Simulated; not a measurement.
C₃H₆SSe (`C[Se]CC=S`), relaxed with RKS PBE-D4/def2-SVP from a rough embedded geometry. The force threshold is 0.03 eV/Å; the program also tests the step.

Charge 0, multiplicity 1.

Start:

```xyz
11

C     0.701    0.022    1.628
Se    0.788    1.373    0.285
C    -0.653    0.553   -0.769
C    -0.139   -0.602   -1.564
S    -1.029   -1.421   -2.355
H     0.847   -0.977    1.249
H     1.400    0.251    2.447
H    -0.376    0.056    2.084
H    -0.959    1.369   -1.511
H    -1.481    0.337   -0.121
H     0.900   -0.961   -1.374
```

```
step  energy (eV)  largest force (eV/Å)  largest move (Å)
   1  -79359.4135                12.670             0.000
   2  -79360.3342                 4.561             0.195
   3  -79360.6558                 1.279             0.193
   4  -79360.7124                 0.539             0.200
   5  -79360.7805                 0.645             0.200
   6  -79360.8127                 1.078             0.198
   7  -79360.8708                 0.300             0.200
   8  -79360.9079                 0.321             0.196
   9  -79360.9115                 0.642             0.196
  10  -79360.9472                 0.581             0.195
  11  -79360.9729                 0.255             0.090
  12  -79360.9830                 0.201             0.093
  13  -79360.9876                 0.113             0.079
  14  -79360.9894                 0.068             0.040
  15  -79360.9900                 0.049             0.025
  16  -79360.9900                 0.046             0.003
  17  -79360.9900                 0.065             0.025
  18  -79360.9902                 0.021             0.010
```

End:

```xyz
11

C     0.516   -0.130    1.688
Se    0.811    1.277    0.366
C    -0.619    0.730   -0.913
C    -0.080   -0.503   -1.539
S    -0.520   -2.031   -1.132
H     0.483   -1.118    1.181
H     1.378   -0.096    2.381
H    -0.425    0.043    2.242
H    -0.698    1.582   -1.618
H    -1.567    0.573   -0.365
H     0.720   -0.327   -2.291
```

It took 28 s on 4 threads of an Arm Neoverse V1 on a shared host, with 0.19 GiB of host memory at the peak.
